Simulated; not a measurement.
Pd XVI, configuration [Ar] 3d10 4s2 4p1 (the NIST ground configuration). Calculated with a radial shooting solver on a logarithmic mesh with Libxc functionals: Dirac Kohn-Sham, BLYP, spin-unpolarised, spherical densities, finite nucleus; open shells are shared between the two j in proportion to 2j + 1; Fermi nuclear charge, rms radius 4.5318 fm.

Radial electron density D(r) = 4 pi r^2 rho(r):

r (bohr),D(r) (e/bohr)
0.001787,3.224
0.00229,4.911
0.002935,7.385
0.003791,11.05
0.004858,15.99
0.006225,22.50
0.007978,30.57
0.01022,39.73
0.0131,48.82
0.01679,56.02
0.02151,59.28
0.02757,57.67
0.03561,52.90
0.04563,50.41
0.05848,55.13
0.07494,66.03
0.09603,73.48
0.1231,67.82
0.1577,53.61
0.2021,47.72
0.259,54.55
0.3345,55.40
0.4286,38.44
0.5493,18.41
0.7039,8.833
0.902,5.206
1.156,2.064
1.481,0.3699
1.898,0.02463
2.432,0.0004538

D(r) has 3 maxima, at r = 0.0224, 0.0992, 0.301 bohr, and minima at 0.0449, 0.196 bohr, inside which lie 2.06, 11.17 electrons.

Time and hardware: the run behind this took 0.16 s of wall time on one thread (processor not recorded).
